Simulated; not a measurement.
Neutral seaborgium, 106 electrons, occupied as [Rn] 5f13 6d4 7s2 7p1 (not the ground configuration).

Method: scalar-relativistic Kohn-Sham, PBE, spin-polarised, spherical densities, finite nucleus; open shells are filled with parallel spins first (spin-orbit coupling, left out, can overturn this in heavy ions); Fermi nuclear charge, rms radius 5.97 fm (estimated from 0.836 A^(1/3) + 0.57 fm); computed with a radial shooting solver on a logarithmic mesh with Libxc functionals.

Energy parts (eV):
part                       energy
total                 -1100790.77
kinetic                1394551.73
electron-nucleus      -2876960.14
Hartree                 398316.40
exchange-correlation    -16698.76

Orbitals (lengths in bohr, moments of r in powers of bohr):
orbital,occ.,eigenvalue (eV),<r>,<r^4>
1s up,1,-165710.5,0.01087,8.798e-08
1s down,1,-165710.5,0.01087,8.798e-08
2s up,1,-32855.04,0.04558,0.00001112
2s down,1,-32854.94,0.04558,0.00001112
2p up,3,-25612.71,0.04466,0.00001216
2p down,3,-25612.61,0.04466,0.00001216
3s up,1,-8669.198,0.1184,0.0003926
3s down,1,-8668.960,0.1184,0.0003926
3p up,3,-6718.955,0.1263,0.0005380
3p down,3,-6718.695,0.1263,0.0005379
3d up,5,-5390.742,0.1159,0.0004271
3d down,5,-5390.494,0.1159,0.0004271
4s up,1,-2399.087,0.2530,0.007438
4s down,1,-2398.877,0.2530,0.007438
4p up,3,-1766.199,0.2796,0.01138
4p down,3,-1766.021,0.2796,0.01138
4d up,5,-1260.021,0.2886,0.01387
4d down,5,-1259.813,0.2886,0.01386
4f up,7,-768.6745,0.2762,0.01322
4f down,7,-768.3965,0.2761,0.01321
5s up,1,-589.5018,0.5057,0.1135
5s down,1,-588.7358,0.5056,0.1135
5p up,3,-382.5541,0.5787,0.1994
5p down,3,-381.6834,0.5786,0.1992
5d up,5,-203.4004,0.6597,0.3603
5d down,5,-202.4726,0.6594,0.3591
5f up,7,-38.8396,0.8477,1.306
5f down,6,-37.6654,0.8430,1.261
6s up,1,-98.3676,1.072,2.331
6s down,1,-96.8815,1.067,2.286
6p up,3,-46.9632,1.347,6.127
6p down,3,-44.8292,1.338,5.981
6d up,4,-7.9463,2.086,46.68
6d down,0,-5.4013,2.143,57.59
7s up,1,-9.6951,2.774,115.3
7s down,1,-7.5084,2.881,140.1
7p up,1,-2.5292,4.342,822.0

The highest occupied level is 7p up at -2.529 eV. The configuration is held as typed, so some empty levels lie below it. The spin density at the nucleus is -24.86 e/bohr^3 (1s -0.57, 2s -7.41, 3s -9.25, 4s 14.40, 5s -28.17, 6s -81.11, 7s 87.24). Spin moment in Bohr magnetons: 6. The density falls to 0.001 e/bohr^3 at r = 4.99 bohr. Summed over all electrons, <r^2> = 96.87 bohr^2, which gives a Langevin (diamagnetic) susceptibility term of -76.7 x 10^-6 cm^3/mol. The electron density at the nucleus is 2.341e+07 e/bohr^3 (large components only).

The calculation behind this took 0.38 s (wall time) on one thread (processor not recorded).
